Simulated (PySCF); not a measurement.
CH4ClGaO. Atoms are numbered in the order given.

```xyz
8

Ga    -0.2724     0.0103     0.1585
Cl     1.5973    -0.0409    -0.9466
C     -0.6585    -1.1697     1.6609
H     -0.6637    -2.2153     1.3175
H     -1.6386    -0.9209     2.0919
H      0.1214    -1.0623     2.4296
O     -1.4343     1.2311    -0.4298
H     -1.1049     1.7428    -1.1847
```

Coordinates come from a TPSSh-D3(BJ)/def2-SVP optimisation. The structure was generated by enumeration; whether it is a known compound was not checked. The values are those of a single conformer.

Calculation: PBE/def2-TZVP run with PySCF.

Atomic charges (e):

```
atom    IAO  meta-Löwdin  Mulliken
----  -----  -----------  --------
Ga1    0.89         0.76      0.51
Cl2   -0.32        -0.30     -0.29
C3    -0.73        -0.56     -0.50
H4     0.18         0.15      0.15
H5     0.18         0.15      0.16
H6     0.18         0.15      0.15
O7    -0.72        -0.67     -0.49
H8     0.36         0.34      0.31
```
